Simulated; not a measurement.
Reactions of Cl2GeH5NSi, SMILES `Cl[SiH2][NH][GeH2][Cl]`.

Calculated with an electronic-structure code (gas phase, PBE0-D4/def2-TZVP geometries, no zero-point term in ΔE). CBS: MP2 limit from def2 TZ/QZ plus the TZ coupled-cluster correction, frozen cores. This one scheme is used for every species. Open shells (•) are unrestricted, without spin–orbit coupling. For Ge outer-core shells are correlated without core-valence functions, which leaves a few kJ/mol of doubt a bond. Scalar relativity is left out up to krypton. Each species was taken in one conformer, which may not be the lowest.

(1) Order these by ΔE at CCSD(T)/CBS, lowest first. (Estimate.)
A. `Cl[SiH2][NH][GeH2][Cl]` → `[NH2][GeH2][Cl]` + `[SiH]Cl`
B. `Cl[SiH2][NH][GeH2][Cl]` + `[SiH3]B[SiH3]` → `[SiH3][BH][GeH2][Cl]` + `[SiH3]N[SiH2]Cl`
C. `Cl[SiH2][NH][GeH2][Cl]` + `C[SiH](O)O` → `O[SiH](O)C[SiH2]Cl` + `[NH2][GeH2][Cl]`
D. `Cl[SiH2][NH][GeH2][Cl]` + `[NH2][AlH2]` → `[AlH2][NH][SiH2]Cl` + `[NH2][GeH2][Cl]`
E. `Cl[SiH2][NH][GeH2][Cl]` + `CS[SiH2]O` → `O[SiH2]S[SiH2]Cl` + `C[NH][GeH2][Cl]`
F. `Cl[SiH2][NH][GeH2][Cl]` + `C=CC[SiH3]` → `[SiH3][GeH2][Cl]` + `C=CCN[SiH2]Cl`
G. `Cl[SiH2][NH][GeH2][Cl]` + `[CH3]`• → `Cl[SiH][NH][GeH2][Cl]`• + CH₄
H. `Cl[SiH2][NH][GeH2][Cl]` + `CCNC` → `C[NH][GeH2][Cl]` + `CCN[SiH2]Cl`

Largest T1 diagnostic: 0.014, for `[SiH3]B[SiH3]`.

## Answers

(1) G (-14.1 kcal/mol), B (-10.7 kcal/mol), D (-0.2 kcal/mol), H (+2.9 kcal/mol), E (+6.3 kcal/mol), C (+11.8 kcal/mol), F (+17.5 kcal/mol), A (+63.6 kcal/mol).

Wall times of runs on species here (3 to 14 atoms): PBE0-D4/def2-TZVP relaxation (21 runs), 0.85 s to 8.1 min each on 2 to 4 threads, plus one NVIDIA H100 GPU for 5 of the runs; PBE0-D4/def2-TZVP vibrational analysis (16 runs), 1.7 s to 6.1 min each on 2 to 4 threads. They ran on various AMD EPYC, Arm Neoverse and Intel Xeon processors (where recorded). Some hosts and some GPUs were shared, and the program was a development build.
